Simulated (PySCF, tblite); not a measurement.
Isomers of C9H13P, one GFN2-xTB conformer each. Single-point energies are computed at PBE0/pcSseg-1 (PySCF, gas phase, no added dispersion term), electronic only.

| SMILES | GFN2-xTB relative energy (kcal/mol) |
| --- | --- |
| C=Cp1cccc1C(C)C | 32.5 |
| C#CCP(CC#C)C(C)C | 77.7 |
| C=Cc1c(CC)c[pH]c1C | 24.6 |
| CCP(C)c1ccccc1 | 0.0 |

Conformers: `[CH2:1]=[CH:2][p:3]1[cH:4][cH:5][cH:6][c:7]1[CH:8]([CH3:9])[CH3:10]` with C1–C2–P3–C4 135°, C6–C7–C8–C9 26°; `[CH:1]#[C:2][CH2:3][P:4]([CH2:5][C:6]#[CH:7])[CH:8]([CH3:9])[CH3:10]` with C2–C3–P4–C5 67°, C3–P4–C5–C6 57°, C3–P4–C8–C9 -164°; `[CH2:1]=[CH:2][c:3]1[c:4]([CH2:5][CH3:6])[cH:7][pH:8][c:9]1[CH3:10]` with C1–C2–C3–C4 44°, C3–C4–C5–C6 -106°; `[CH3:1][CH2:2][P:3]([CH3:4])[c:5]1[cH:6][cH:7][cH:8][cH:9][cH:10]1` with C1–C2–P3–C4 171°, C2–P3–C5–C6 52°.

Question: What does PBE0/pcSseg-1 give for the same structures?

Answer: 
```csv
SMILES,PBE0/pcSseg-1 E (Eh),PBE0/pcSseg-1 (kcal/mol),GFN2-xTB (kcal/mol),point group
CCP(C)c1ccccc1,-691.52534,0.0,0.0,C1
C=Cc1c(CC)c[pH]c1C,-691.46787,36.1,24.6,C1
C=Cp1cccc1C(C)C,-691.46653,36.9,32.5,C1
C#CCP(CC#C)C(C)C,-691.37653,93.4,77.7,C1
```

Both levels put the same isomer lowest; measured from each level's own lowest isomer, the values differ by up to 15.7 kcal/mol (C#CCP(CC#C)C(C)C: 77.7 against 93.4). As drawn, the lowest has an aromatic ring, which the highest lacks; the highest has a C≡C bond, which the lowest lacks. Neighbours under 2.5 kcal/mol apart (C=Cc1c(CC)c[pH]c1C and C=Cp1cccc1C(C)C) can change places with a better method, another conformer or zero-point energy.

Question: Which frontier levels, dipoles and rotational constants go with these structures?

Answer: 
| SMILES | HOMO (eV, PBE0/pcSseg-1) | LUMO (eV) | dipole (D) | A, B, C (MHz) |
| --- | --- | --- | --- | --- |
| CCP(C)c1ccccc1 | -6.62 | -0.59 | 1.29 | 1873, 764.5, 711.2 |
| C=Cc1c(CC)c[pH]c1C | -6.15 | -1.19 | 1.04 | 1501, 1008, 641.3 |
| C=Cp1cccc1C(C)C | -6.42 | -1.09 | 1.08 | 1497, 947.9, 725.7 |
| C#CCP(CC#C)C(C)C | -6.89 | 0.50 | 1.24 | 1451, 877.0, 668.9 |

Question: What happens when harmonic zero-point energies from GFN2-xTB frequencies are added?

Answer: 
```csv
SMILES,ZPE (kcal/mol),electronic (kcal/mol),with ZPE (kcal/mol)
CCP(C)c1ccccc1,119.3,0.0,0.0
C=Cc1c(CC)c[pH]c1C,117.9,36.1,34.7
C=Cp1cccc1C(C)C,118.8,36.9,36.4
C#CCP(CC#C)C(C)C,115.9,93.4,90.0
```

The zero-point energies span 3.4 kcal/mol. The order is unchanged.

Wall-clock times with 23 atoms in the input, where recorded: PBE0/pcSseg-1 NMR shielding in PySCF (4 runs), 50 s to 3.5 min each. They ran on one thread of Intel Xeon Platinum 8488C (where recorded). Some hosts were shared with other jobs.
